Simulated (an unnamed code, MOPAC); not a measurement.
nanodot Si35H35(methyl), monohydride site nearest the centre, neutral singlet in the gas phase. 

Z-matrix (Å, degrees):
```
Si
Si 1 2.3465
Si 1 2.3487 2 109.17
Si 1 2.3487 2 109.17 3 -119.73
Si 1 2.3492 2 109.72 3 120.13
Si 4 2.3540 1 109.24 2 179.68
H 6 1.5122 4 108.44 1 179.94
Si 3 2.3540 1 109.23 2 -179.68
H 8 1.5122 3 108.44 1 -179.93
Si 4 2.3540 1 109.36 2 59.63
H 10 1.5123 4 108.23 1 179.88
Si 3 2.3541 1 109.36 2 -59.62
H 12 1.5123 3 108.22 1 -179.89
Si 5 2.3542 1 109.23 2 179.99
H 14 1.5122 5 108.45 1 -179.99
Si 3 2.3543 1 109.32 2 60.28
H 16 1.5122 3 108.33 1 179.96
Si 5 2.3543 1 109.29 2 59.96
H 18 1.5122 5 108.34 1 179.97
Si 4 2.3544 1 109.31 2 -60.28
H 20 1.5122 4 108.33 1 -179.96
Si 5 2.3544 1 109.29 2 -59.97
H 22 1.5122 5 108.34 1 -179.97
Si 2 2.3546 1 109.33 3 -179.72
H 24 1.5132 2 108.46 1 179.65
Si 2 2.3547 1 109.33 3 -60.54
H 26 1.5132 2 108.46 1 -179.66
Si 2 2.3552 1 110.89 3 59.87
C 28 1.9059 2 108.92 1 179.99
H 29 1.1086 28 110.51 2 179.93
H 29 1.1089 30 108.64 28 121.10
H 29 1.1089 30 108.64 31 117.81
Si 10 2.3553 11 109.88 4 -119.64
H 33 1.5137 10 108.99 11 -61.46
Si 12 2.3553 13 109.88 3 119.65
H 35 1.5137 12 108.99 13 61.46
Si 26 2.3558 27 109.41 31 -159.85
H 37 1.5124 26 109.16 27 -62.05
Si 24 2.3558 25 109.42 32 159.93
H 39 1.5124 24 109.17 25 62.06
Si 10 2.3560 11 109.54 4 119.47
H 41 1.5124 10 109.09 11 62.06
Si 24 2.3560 25 109.42 32 -79.49
H 43 1.5124 24 109.27 25 -62.01
Si 26 2.3560 27 109.41 31 79.58
H 45 1.5124 26 109.27 27 62.00
Si 37 2.3562 38 110.24 22 120.73
H 47 1.5095 37 109.95 38 -59.62
H 47 1.5096 48 108.28 39 120.05
Si 43 2.3562 44 110.35 20 120.79
H 50 1.5093 43 110.00 44 -59.04
H 50 1.5106 51 108.03 43 -119.62
Si 45 2.3562 46 110.35 16 -120.84
H 53 1.5093 45 110.03 46 59.00
H 53 1.5106 54 108.03 45 119.61
Si 41 2.3563 42 110.18 10 120.79
H 56 1.5095 41 109.93 42 -59.47
H 56 1.5095 57 108.29 41 -120.07
Si 18 2.3565 19 109.55 5 119.57
H 59 1.5123 18 109.08 19 61.84
Si 22 2.3565 23 109.54 5 -119.57
H 61 1.5123 22 109.08 23 -61.84
Si 14 2.3565 15 109.55 5 119.55
H 63 1.5123 14 109.07 15 61.82
Si 14 2.3566 15 109.55 5 -119.57
H 65 1.5123 14 109.07 15 -61.81
Si 63 2.3566 64 110.17 14 120.70
H 67 1.5095 63 109.88 64 -59.55
H 67 1.5095 68 108.29 61 119.99
Si 59 2.3566 60 110.20 18 120.76
H 70 1.5095 59 109.88 60 -59.44
H 70 1.5095 71 108.29 59 -119.98
Si 6 2.3566 7 109.56 4 -119.57
H 73 1.5123 6 109.07 7 -61.87
```
Charge 0, spin multiplicity 1.

All levels are single points at this geometry (PBE-D3(BJ)/def2-SVP); Pople sets use spherical d functions. Orbital energies aren't observables, and empty levels follow the basis.

| level | HOMO (eV) | LUMO (eV) | gap (eV) | dipole (D) | vertical IE, Delta-SCF (eV) |
|---|---|---|---|---|---|
| PBE-D3(BJ)/def2-SVP in the unnamed code | -6.03 | -2.38 | 3.65 | 0.93 | – |
| PBE0-D3(BJ)/def2-SVP in the unnamed code | -6.98 | -1.77 | 5.21 | 0.89 | – |
| AM1 in MOPAC | -9.47 | -1.79 | 7.68 | 0.44 | – |
| PM3 in MOPAC | -8.25 | -2.83 | 5.42 | 0.53 | – |
| PM6 in MOPAC | -8.35 | -2.37 | 5.98 | 1.13 | – |
| PM7 in MOPAC | -9.26 | -0.70 | 8.56 | 0.82 | – |

The unnamed code is a first-principles code.
